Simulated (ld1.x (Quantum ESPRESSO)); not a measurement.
## Ti (Z = 22): PAW pseudisation with LDA (PZ), scalar-relativistic reference atom.

The input file (ld1.x (Quantum ESPRESSO) 7.5):

```
&input
   title='Ti', zed=22., rel=1, dft='PZ', iswitch=3,
   config='[Ar] 3d2 4s2 4p0',
   nld=3, rlderiv=1.95, eminld=-7.0, emaxld=5.0, deld=0.02
 /
 &inputp
   pseudotype=3, lpaw=.true., tm=.true., lloc=-1, rcloc=1.35,
   nlcc=.true., new_core_ps=.true., rcore=1.05,
   which_augfun='BESSEL', rmatch_augfun=1.30,
   file_pseudopw='Ti.UPF', file_wfcaegen='ae.wfc', file_wfcncgen='nc.wfc', file_beta='beta', file_chi='chi', file_wfcusgen='us.wfc'
 /
6
3S  1  0   2.00   0.00  1.45  1.80  0.0
4S  2  0   2.00   0.00  1.45  1.80  0.0
3P  2  1   6.00   0.00  1.50  1.70  0.0
4P  3  1   0.00   0.00  1.50  1.70  0.0
3D  3  2   2.00   0.00  1.60  1.80  0.0
3D  3  2   0.00   0.50  1.60  1.80  0.0
 &test
   configts(1)='3s2 3p6 3d2 4s2 4p0'
 /
```

Command:

```bash
ld1.x < Ti.in > Ti.out
```

The program printed (shortened: banner, matrices, multipoles, cross overlaps and the repeated all-electron block are left out):

```
Program LD1 v.7.5
     --------------------------- All-electron run ----------------------------

     Ti
     scalar relativistic calculation

     atomic number is 22.00
     dft =PZ   lsd =0 sic =0 latt =0  beta=0.20 tr2=1.0E-14
     Exchange-correlation= PZ
                           (   1   1   0   0   0   0   0)
     mesh =1177 r(mesh) = 100.37945 a.u. xmin = -7.00 dx = 0.01250
     1 Ry =  13.60569312 eV, c = 137.03599908

     n l     nl                  e(Ry)          e(Ha)          e(eV)
     1 0     1S 1( 2.00)      -356.9155      -178.4578     -4856.0828
     2 0     2S 1( 2.00)       -39.3567       -19.6784      -535.4753
     2 1     2P 1( 6.00)       -32.6322       -16.3161      -443.9832
     3 0     3S 1( 2.00)        -4.5762        -2.2881       -62.2617
     3 1     3P 1( 6.00)        -2.8506        -1.4253       -38.7850
     3 2     3D 1( 2.00)        -0.3280        -0.1640        -4.4628
     4 0     4S 1( 2.00)        -0.3381        -0.1691        -4.6001
     4 1     4P 1( 0.00)        -0.1131        -0.0566        -1.5392

     final scf error:  9.2E-15 reached in  36 iterations

     Etot =   -1703.443259 Ry,    -851.721630 Ha,  -23176.526240 eV

     Ekin =    1716.818994 Ry,     858.409497 Ha,   23358.512381 eV
     Encl =   -4053.588407 Ry,   -2026.794204 Ha,  -55151.879919 eV
     Eh   =     713.394945 Ry,     356.697472 Ha,    9706.232691 eV
     Exc  =     -80.068791 Ry,     -40.034395 Ha,   -1089.391394 eV

     normalization and overlap integrals

     s(1S/1S) =  1.000000  <r> =   0.0697  <r2> =    0.0065  r(max) =   0.0455
     s(2S/2S) =  1.000000  <r> =   0.3259  <r2> =    0.1256  r(max) =   0.2682
     s(2P/2P) =  1.000000  <r> =   0.2904  <r2> =    0.1040  r(max) =   0.2196
     s(3S/3S) =  1.000000  <r> =   1.0090  <r2> =    1.1763  r(max) =   0.8685
     s(3P/3P) =  1.000000  <r> =   1.0878  <r2> =    1.3976  r(max) =   0.9016
     s(3D/3D) =  1.000000  <r> =   1.6119  <r2> =    3.5379  r(max) =   0.9719
     s(4S/4S) =  1.000000  <r> =   3.4831  <r2> =   14.0025  r(max) =   2.8834
     s(4P/4P) =  1.000000  <r> =   4.7748  <r2> =   26.8068  r(max) =   3.7960

     ------------------------ End of All-electron run ------------------------

     --------------------- Generating PAW atomic setup --------------------

      Generating local potential from pseudized AE potential:
      Matching radius rcloc =   1.3500

      Local pseudo, rcloc= 1.362 Estimated cut-off energy=    13.25 Ry

      Computing core charge for nlcc:

       r > 1.06 : true rho core
      Core charge pseudized with two Bessel functions
      Integrated core pseudo-charge :   0.27
      Wfc-us  3S rcutus= 1.793  Estimated cut-off energy=    17.11 Ry
      Wfc-us  4S rcutus= 1.793  Estimated cut-off energy=    35.31 Ry
      Wfc-us  3P rcutus= 1.706  Estimated cut-off energy=    28.71 Ry
      Wfc-us  4P rcutus= 1.706  Estimated cut-off energy=    53.04 Ry
      Wfc-us  3D rcutus= 1.793  Estimated cut-off energy=    35.65 Ry
      Wfc-us  3D rcutus= 1.793  Estimated cut-off energy=    43.67 Ry

     Required augmentation: BESSEL   radius:    1.300000
     Suggested rho cutoff for augmentation:  57.69 Ry

     Estimated PAW energy = -179.441398 Ryd

     ------------------- End of pseudopotential generation -------------------

     Computing logarithmic derivative in   1.94493
     Computing logarithmic derivative in   1.94493
     Computing the partial wave expansion
     R is outside the sphere for l=    0 j= 0.00
     R is outside the sphere for l=    0 j= 0.00
     R is outside the sphere for l=    1 j= 0.00
     R is outside the sphere for l=    1 j= 0.00
     R is outside the sphere for l=    2 j= 0.00
     R is outside the sphere for l=    2 j= 0.00

     ---------------------- Testing the pseudopotential ----------------------

     Ti
     scalar relativistic calculation

     atomic number is 22.00   valence charge is 12.00
     dft = SLA  PZ   NOGX NOGC   lsd =0 sic =0 latt =0  beta=0.20 tr2=1.0E-14
     mesh =1177 r(mesh) = 100.37945 xmin = -7.00 dx = 0.01250

     n l     nl             e AE (Ry)        e PS (Ry)    De AE-PS (Ry)
     1 0     3S   1( 2.00)       -4.57615       -4.57612       -0.00003
     2 1     3P   1( 6.00)       -2.85064       -2.85062       -0.00003
     3 2     3D   1( 2.00)       -0.32801       -0.32799       -0.00002
     2 0     4S   1( 2.00)       -0.33810       -0.33810       -0.00000
     3 1     4P   1( 0.00)       -0.11313       -0.11313       -0.00000

     eps = 3.7E-18  iter =  9

     Etot =   -1703.443259 Ry,    -851.721630 Ha,  -23176.526240 eV
     Etotps =  -179.441395 Ry,     -89.720697 Ha,   -2441.424553 eV

     Ekin =     137.966228 Ry,      68.983114 Ha,    1877.126160 eV
     Encl =    -330.395622 Ry,    -165.197811 Ha,   -4495.261444 eV
     Ehrt =      93.056869 Ry,      46.528434 Ha,    1266.103200 eV
     Ecxc =     -80.068870 Ry,     -40.034435 Ha,   -1089.392469 eV
     (Ecc =      -0.231650 Ry,      -0.115825 Ha,      -3.151763 eV)

     ---------------------- End of pseudopotential test ----------------------
```

The ghost test of this file was not conclusive. Its overlap operator is not positive definite in a basis up to 400 Ry (lowest eigenvalue p -1.75), so the file is unfit for use: the generalised eigenproblem breaks down once the basis is large enough, and its test numbers describe a broken file.

Generation and configuration tests took about 3.3 s on one core of a shared server CPU.
